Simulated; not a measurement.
Cl2Mg, triplet, geometry from GFN2-xTB (such geometries of metal compounds can be far from the true shape) (a higher spin typed on purpose: for a closed-shell molecule this is an excited state).

The program was given this input:
Input:
```yaml
crystal:
  periodic: [false, false, false]
  atoms:
    - {symbol: Mg, position_ang: [0.00000000, 0.00000000, 0.00000000]}
    - {symbol: Cl, position_ang: [0.00000000, 0.00000000, 2.37515771]}
    - {symbol: Cl, position_ang: [-0.00000000, -0.00000000, -2.37515771]}
basis:
  gaussian:
    orbitals: 6-311G__.json
hamiltonian:
  xc: {name: wB97X-V}
magnetization: {spin_polarized: true, initial_magnetization: 2}
accuracy: high
```
The basis file holds 6-311G** in the JSON format of the Basis Set Exchange, and its d shells are Cartesian (six functions each).

Question: Estimate the number of basis functions that WB97X-V/6-311G** returns for this input.

Answer: 81

Question: Give the total energy at the level WB97X-V/6-311G**.

Answer: -1120.2675 Eh

Question: What is the computed <S^2> (WB97X-V/6-311G**)?

Answer: 2.003
